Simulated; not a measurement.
A set of 12 reactions (atomization), with CCSD(T)/CBS values in kJ/mol:

| reaction | ΔE |
| --- | --- |
| `OBN[SiH2]O` → B• + 6 H• + N• + 2 O• + Si• | 4229.2 |
| `B[CH2][SnH2][Cl]` → B• + C• + Cl• + 6 H• + Sn• | 3171.1 |
| `C=C=C(N)F` → 3 C• + F• + 4 H• + N• | 3673.5 |
| `OC#CCO` → 3 C• + 4 H• + 2 O• | 3732.2 |
| `[OH2+][AlH3-]` → Al• + 5 H• + O• | 1959.1 |
| `N#[C][AlH][Cl]` → Al• + C• + Cl• + H• + N• | 1936.3 |
| `C/N=C\[Se]C` → 3 C• + 7 H• + N• + Se• | 4481.0 |
| `C[BH][AlH][SiH2]C` → Al• + B• + 2 C• + 10 H• + Si• | 5004.0 |
| `[NH2][SnH2][Cl]` → Cl• + 4 H• + N• + Sn• | 1947.2 |
| `C1[SiH2][SiH2]1` → C• + 6 H• + 2 Si• | 2863.6 |
| `C[SiH2][AlH][CH2]O` → Al• + 2 C• + 9 H• + O• + Si• | 4708.6 |
| `[NH2][Zn][CH2]C=O` → 2 C• + 5 H• + N• + O• + Zn (atom) | 3587.0 |

Computed with an electronic-structure code on PBE0-D4/def2-TZVP structures; ΔE is electronic, products minus reactants. CCSD(T)/CBS adds triple-zeta CCSD(T) − MP2 to the extrapolated MP2 energy (def2 sets, frozen cores). Small cases extrapolate CCSD(T) itself. DFT in def2-TZVPP. B3LYP here is the variant with VWN-RPA as its local correlation; programs differ in this. No spin–orbit coupling; open shells (•) take unrestricted orbitals. Spin–orbit coupling would lower the free atoms: a little for Al, B, C, Cl, F, O, Si; clearly for Se; strongly for Sn. Elements past krypton have def2 core potentials. For Se, Sn outer-core shells are correlated without core-valence functions, so the limit isn't a true one: a few kJ/mol of doubt a bond, and 10 to 20 or more in all where bonds break to atoms. Scalar relativity is left out up to krypton. One conformer a species, not always the lowest.

Task: Give the mean, mean absolute and largest difference (level minus CCSD(T)/CBS, kJ/mol) for: r2SCAN-D4, PBE0-D4, B3LYP-D4, ωB97X-V, ωB97M-V, B2PLYP, PBE, PBE0, HF/def2-TZVPP, MP2/def2-TZVPP, CCSD/def2-TZVPP, MP2/def2-QZVPP, MP2/CBS(def2), CCSD/CBS(def2). (An estimate is asked.)

Result: the program gave:
| level | mean | mean absolute | largest |
| --- | --- | --- | --- |
| r2SCAN-D4 | 5.4 | 16.2 | 32.4 |
| PBE0-D4 | -3.8 | 30.2 | 60.9 |
| B3LYP-D4 | -3.2 | 14.8 | 34.8 |
| ωB97X-V | 10.0 | 12.0 | 32.0 |
| ωB97M-V | 7.1 | 10.8 | 31.3 |
| B2PLYP | -39.8 | 39.8 | -69.2 |
| PBE | 42.8 | 58.9 | 171.2 |
| PBE0 | -18.7 | 33.8 | -66.4 |
| HF/def2-TZVPP | -969.2 | 969.2 | -1331.9 |
| MP2/def2-TZVPP | -46.3 | 51.6 | -105.8 |
| CCSD/def2-TZVPP | -146.4 | 146.4 | -198.0 |
| MP2/def2-QZVPP | 9.5 | 40.0 | 80.7 |
| MP2/CBS(def2) | 47.5 | 49.9 | 125.9 |
| CCSD/CBS(def2) | -53.5 | 53.5 | -80.3 |

The largest T1 diagnostic in the set is 0.018, for Al• (customary mark 0.045).

CCSD(T)/CBS is a level of theory with its own doubt, and the functionals carry their triple-zeta basis error, so these figures describe this set and don't rank the functionals.

Wall-clock times of runs on species here (5 to 15 atoms): PBE0-D4/def2-TZVPP single point (12 runs), 1.4 to 5.5 s each on 2 to 4 threads; B3LYP-D4/def2-TZVPP single point (12 runs), 1.8 to 9.5 s each on 2 to 4 threads; wB97X-V/def2-TZVPP single point (12 runs), 3.4 to 13 s each on 2 to 4 threads; wB97M-V/def2-TZVPP single point (12 runs), 4.7 to 20 s each on 2 to 4 threads; PBE0-D4/def2-TZVP relaxation (12 runs), 14 s to 2.2 min each on 2 to 4 threads; CCSD(T)/def2-TZVPP single point (11 runs), 2.3 s to 22 min each on 2 to 4 threads, plus one NVIDIA H100 GPU for one of the runs. They ran on various AMD EPYC and Arm Neoverse processors (where recorded). Some hosts and some GPUs were shared, and the program was a development build.
